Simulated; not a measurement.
Reactions of BrH5O2Si2, SMILES `O[Si](O)([SiH3])Br`.

Calculated with an electronic-structure code (gas phase, PBE0-D4/def2-TZVP geometries, no zero-point term in ΔE). CCSD(T)/CBS is the MP2 limit (def2-TZVPP, def2-QZVPP) plus CCSD(T) − MP2 in def2-TZVPP, frozen cores. This one scheme is used for every species, atoms too. Functionals use def2-TZVPP. Open shells (•) are unrestricted, without spin–orbit coupling. Spin–orbit coupling would lower the free atoms: a little for O, Si; clearly for Br. Bonds to Br, Ga, Ge are less sure, by a few kJ/mol each and by 10 to 20 or more in all where they break to atoms, as the def2 sets lack core-valence functions. Scalar relativity is left out up to krypton. Each species was taken in one conformer, which may not be the lowest. Close contacts that the SMILES don't draw, and that count in the energies: H···Al 2.00 Å in `C[SiH]([AlH2])N[SiH3]`.

| reaction | CCSD(T)/CBS(def2) (kJ/mol) |
| --- | --- |
| `O[Si](O)([SiH3])Br` + CH₄ → `C[Si](O)(O)Br` + SiH₄ | -13 |
| `O[Si](O)([SiH3])Br` + H₂ → `O[SiH](O)Br` + SiH₄ | -24 |
| `O[Si](O)([SiH3])Br` → `O[Si]O` + `[SiH3]Br` | ? |
| `O[Si](O)([SiH3])Br` + `[NH2][Ge][OH]` → `[NH2][Ge][O][SiH3]` + `O[SiH](O)Br` | -110 |
| `O[Si](O)([SiH3])Br` + `[OH][GaH][F]` → `[F][GaH][O][SiH3]` + `O[SiH](O)Br` | -108 |
| `O[Si](O)([SiH3])Br` + `C[SiH](N)[AlH2]` → `C[SiH]([AlH2])N[SiH3]` + `O[SiH](O)Br` | -79 |
| `O[Si](O)([SiH3])Br` + CH₄ → `C[Si](O)(O)[SiH3]` + HBr | 119 |
| `O[Si](O)([SiH3])Br` → Br• + 5 H• + 2 O• + 2 Si• | ? |
| `O[Si](O)([SiH3])Br` + `C=C` → `C=C[Si](O)(O)[SiH3]` + HBr | ? |
| `O[Si](O)([SiH3])Br` + `O[SiH3]` → `O[Si](O)([SiH3])O[SiH3]` + HBr | -25 |

(1) Fill in the missing values. (Best estimate.)

Largest T1 diagnostic: 0.015, for `[OH][GaH][F]`.

Results:

(1) The calculation gave: `O[Si](O)([SiH3])Br` → `O[Si]O` + `[SiH3]Br`: +144.2 kJ/mol; `O[Si](O)([SiH3])Br` → Br• + 5 H• + 2 O• + 2 Si•: +3462.4 kJ/mol; `O[Si](O)([SiH3])Br` + `C=C` → `C=C[Si](O)(O)[SiH3]` + HBr: +104.3 kJ/mol.

Wall-clock times of runs on species here (2 to 15 atoms): PBE0-D4/def2-TZVPP single point (20 runs), 0.05 to 5.5 s each on 2 to 4 threads, plus one NVIDIA H100 GPU for 4 of the runs; PBE0-D4/def2-TZVP vibrational analysis (15 runs), 0.15 s to 2.4 min each on 2 to 4 threads, plus one NVIDIA H100 GPU for 2 of the runs. They ran on various AMD EPYC, Arm Neoverse and Intel Xeon processors (where recorded). Some hosts and some GPUs were shared, so the times are rough. The program was a development build.
